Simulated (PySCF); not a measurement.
C3H7Al (SMILES C=C[CH2][AlH2]), singlet, at a GFN2-xTB geometry (such geometries of metal compounds can be far from the true shape); PySCF with PBE/6-31G*, COSMO(dimethylsulfoxide).

PySCF was given this input:
```python
from pyscf import gto, scf, dft, solvent

mol = gto.M(
    atom='''
Al    0.784782    0.341326    1.205722
C    -0.366978   -1.002436    0.242608
C    -0.954931   -0.076887   -0.767237
C    -0.305001    0.361392   -1.840788
H    -1.143667   -1.518176    0.815325
H     0.238822   -1.770248   -0.255205
H    -1.955191    0.289384   -0.562299
H     0.683424   -0.001055   -2.079153
H    -0.753277    1.042453   -2.543726
H     1.080396    0.313410    2.728441
H     1.408788    1.514580    0.414731
''',
    basis='6-31g*',
    charge=0,
    spin=0,
    verbose=4,
)

mf = dft.RKS(mol)
mf.xc = 'pbe'
mf = mf.PCM()
mf.with_solvent.method = 'COSMO'
mf.with_solvent.eps = 46.826
mf.kernel()
```

It wrote (shortened):

```
PySCF version 2.14.0

[INPUT] verbose = 4
[INPUT] num. atoms = 11
[INPUT] num. electrons = 38
[INPUT] charge = 0
[INPUT] spin (= nelec alpha-beta = 2S) = 0
[INPUT] symmetry False subgroup None
[INPUT] Mole.unit = angstrom
[INPUT] Symbol           X                Y                Z      unit          X                Y                Z       unit  Magmom
[INPUT]  1 Al     0.784782000000   0.341326000000   1.205722000000 AA    1.483023047488   0.645012659193   2.278484362363 Bohr   0.0
[INPUT]  2 C     -0.366978000000  -1.002436000000   0.242608000000 AA   -0.693487913741  -1.894329497405   0.458462675628 Bohr   0.0
[INPUT]  3 C     -0.954931000000  -0.076887000000  -0.767237000000 AA   -1.804558057857  -0.145295372539  -1.449867802633 Bohr   0.0
[INPUT]  4 C     -0.305001000000   0.361392000000  -1.840788000000 AA   -0.576368357718   0.682931903609  -3.478585173386 Bohr   0.0
[INPUT]  5 H     -1.143667000000  -1.518176000000   0.815325000000 AA   -2.161217407703  -2.868936848888   1.540740952511 Bohr   0.0
[INPUT]  6 H      0.238822000000  -1.770248000000  -0.255205000000 AA    0.451308172521  -3.345283892559  -0.482267555620 Bohr   0.0
[INPUT]  7 H     -1.955191000000   0.289384000000  -0.562299000000 AA   -3.694775511214   0.546856504831  -1.062591110117 Bohr   0.0
[INPUT]  8 H      0.683424000000  -0.001055000000  -2.079153000000 AA    1.291484186955  -0.001993661061  -3.929029741068 Bohr   0.0
[INPUT]  9 H     -0.753277000000   1.042453000000  -2.543726000000 AA   -1.423487225934   1.969950667731  -4.806945475935 Bohr   0.0
[INPUT] 10 H      1.080396000000   0.313410000000   2.728441000000 AA    2.041652546076   0.592259064700   5.156006237034 Bohr   0.0
[INPUT] 11 H      1.408788000000   1.514580000000   0.414731000000 AA    2.662223487574   2.862141393744   0.783728005367 Bohr   0.0

nuclear repulsion = 140.245268191058
number of shells = 40
number of NR pGTOs = 160
number of NR cGTOs = 74
basis = 6-31g*
ecp = {}

******** <class 'pyscf.solvent._attach_solvent.PCMRKS'> ********
method = PCMRKS
initial guess = minao
damping factor = 0
level_shift factor = 0
DIIS = <class 'pyscf.scf.diis.CDIIS'>
diis_start_cycle = 1
diis_space = 8
diis_damp = 0
SCF conv_tol = 1e-09
SCF conv_tol_grad = None
SCF max_cycles = 50
direct_scf = True
direct_scf_tol = 1e-13
XC library pyscf.dft.libxc version 7.1.2
    S. Lehtola, C. Steigemann, M. J. T. Oliveira, and M. A. L. Marques,  SoftwareX 7, 1–5 (2018)
XC functionals = pbe
    J. P. Perdew, K. Burke, and M. Ernzerhof,  Phys. Rev. Lett. 77, 3865 (1996)
    J. P. Perdew, K. Burke, and M. Ernzerhof,  Phys. Rev. Lett. 78, 1396 (1997)
    J. P. Perdew, K. Burke, and M. Ernzerhof,  Phys. Rev. Lett. 77, 3865 (1996)
    J. P. Perdew, K. Burke, and M. Ernzerhof,  Phys. Rev. Lett. 78, 1396 (1997)
radial grids:
    Treutler-Ahlrichs [JCP 102, 346 (1995); DOI:10.1063/1.469408] (M4) radial grids

becke partition: Becke, JCP 88, 2547 (1988); DOI:10.1063/1.454033
pruning grids: <function nwchem_prune>
grids dens level: 3
symmetrized grids: False
atomic radii adjust function: <function treutler_atomic_radii_adjust>
small_rho_cutoff = 0
******** <class 'pyscf.solvent.pcm.PCM'> (In testing) ********

WARN: PCM is an experimental feature. It is still in testing.
Features and APIs may be changed in the future.

lebedev_order = 29 (302 grids per sphere)
eps = 46.826
frozen = False
Set gradient conv threshold to 3.16228e-05
Initial guess from minao.
tot grids = 130192
PCM E_diel = -0.000649679046797964
Solvent Energy = -0.000649679046797964
init E= -360.593826645653
  HOMO = -0.273700381944669  LUMO = -0.10011817116202  gap/eV = 4.72341
PCM E_diel = -0.0115243629739692
Solvent Energy = -0.0115243629739692
cycle= 1 E= -360.489495037524  delta_E= 0.104  |g|= 0.539  |ddm|= 2.85
  HOMO = -0.107051134355937  LUMO = -0.0517471407429357  gap/eV = 1.50490
PCM E_diel = -0.00924684802470812
Solvent Energy = -0.00924684802470812
cycle= 2 E= -360.379839034879  delta_E= 0.11  |g|= 0.799  |ddm|= 1.44
  HOMO = -0.192213193449078  LUMO = -0.0638935658416067  gap/eV = 3.49175
PCM E_diel = -0.00729307100278426
Solvent Energy = -0.00729307100278426
cycle= 3 E= -360.573878563782  delta_E= -0.194  |g|= 0.0557  |ddm|= 0.965
  HOMO = -0.190578815017642  LUMO = -0.0652525611236139  gap/eV = 3.41030
PCM E_diel = -0.00794910685089376
Solvent Energy = -0.00794910685089376
cycle= 4 E= -360.574834837577  delta_E= -0.000956  |g|= 0.0249  |ddm|= 0.0877
  HOMO = -0.18956745367014  LUMO = -0.0653668300345123  gap/eV = 3.37967
PCM E_diel = -0.00756906073492809
Solvent Energy = -0.00756906073492809
cycle= 5 E= -360.57495546591  delta_E= -0.000121  |g|= 0.0138  |ddm|= 0.0358
  HOMO = -0.189558119746209  LUMO = -0.0651456228470262  gap/eV = 3.38544
PCM E_diel = -0.00765997176392317
Solvent Energy = -0.00765997176392317
cycle= 6 E= -360.575006303058  delta_E= -5.08e-05  |g|= 0.00431  |ddm|= 0.0148
  HOMO = -0.189624057545253  LUMO = -0.0650895927525439  gap/eV = 3.38876
PCM E_diel = -0.00764871635758181
Solvent Energy = -0.00764871635758181
cycle= 7 E= -360.575011218959  delta_E= -4.92e-06  |g|= 0.000378  |ddm|= 0.00383
  HOMO = -0.189617102655883  LUMO = -0.0650534603733135  gap/eV = 3.38955
PCM E_diel = -0.00765193517321121
Solvent Energy = -0.00765193517321121
cycle= 8 E= -360.575011261168  delta_E= -4.22e-08  |g|= 7.46e-05  |ddm|= 0.000595
  HOMO = -0.189625859265286  LUMO = -0.0650612432926931  gap/eV = 3.38958
PCM E_diel = -0.0076516120801214
Solvent Energy = -0.0076516120801214
cycle= 9 E= -360.575011263042  delta_E= -1.87e-09  |g|= 1.11e-05  |ddm|= 0.000137
  HOMO = -0.189625949113533  LUMO = -0.0650607671346441  gap/eV = 3.38959
PCM E_diel = -0.0076517296024666
Solvent Energy = -0.0076517296024666
cycle= 10 E= -360.57501126308  delta_E= -3.81e-11  |g|= 1.91e-06  |ddm|= 1.8e-05
  HOMO = -0.189626131502798  LUMO = -0.0650607396409888  gap/eV = 3.38960
PCM E_diel = -0.00765168014263934
Solvent Energy = -0.00765168014263934
Extra cycle  E= -360.575011263081  delta_E= -1.48e-12  |g|= 1.76e-06  |ddm|= 4.83e-06
converged SCF energy = -360.575011263081
```
